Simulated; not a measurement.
Gd+, configuration [Xe] 4f7 5d1 6s1. Method: scalar-relativistic Kohn-Sham, B86b exchange with PBE correlation, spin-polarised, spherical densities, finite nucleus; open shells are filled with parallel spins first (spin-orbit coupling, left out, can overturn this in heavy ions); Fermi nuclear charge, rms radius 5.1569 fm; computed with a radial shooting solver on a logarithmic mesh with Libxc functionals.

Local quantities along the radius. ELF = 1/(1 + alpha^2) is the electron localisation function; alpha = (tau - tau_W)/tau_unif compares the Pauli kinetic energy density with that of the uniform gas (summed over spins). tau is taken from the large components.

```
   r/bohr * ELF (the largest magnitude, 0.999, reaches the edge; | marks zero)
 0.001065 |                                                      *
 0.001444 |                                                      *
 0.001957 |                                                      *
 0.002652 |                                                      *
 0.003594 |                                                      *
  0.00487 |                                                      *
 0.006601 |                                                      *
 0.009018 |                                                     *
  0.01222 |                                                    *
  0.01656 |                                               *
  0.02245 |                              *
  0.03042 |                 *
  0.04123 |                       *
  0.05588 |                                     *
  0.07573 |                                      *
   0.1026 |                       *
   0.1391 |                     *
   0.1885 |                                      *
   0.2555 |                                   *
   0.3463 |           *
   0.4693 |                                 *
    0.636 |                                      *
   0.8619 |                    *
    1.178 |                       *
    1.596 |                                  *
    2.163 |                    *
    2.931 |            *
    3.973 |                         *
    5.384 |                        *
    7.297 |    *
    9.889 *
```

On this mesh the ELF has minima near r = 0.030, 0.12, 0.35, 1.0, 2.9 bohr, which separate the shells, and maxima near 0.065 (0.74), 0.22 (0.74), 0.55 (0.73), 1.6 (0.63), 4.6 (0.52).

Cost: the calculation behind this took 0.37 s of wall time on one thread of Arm Neoverse N1. The host was shared, so the time is rough.
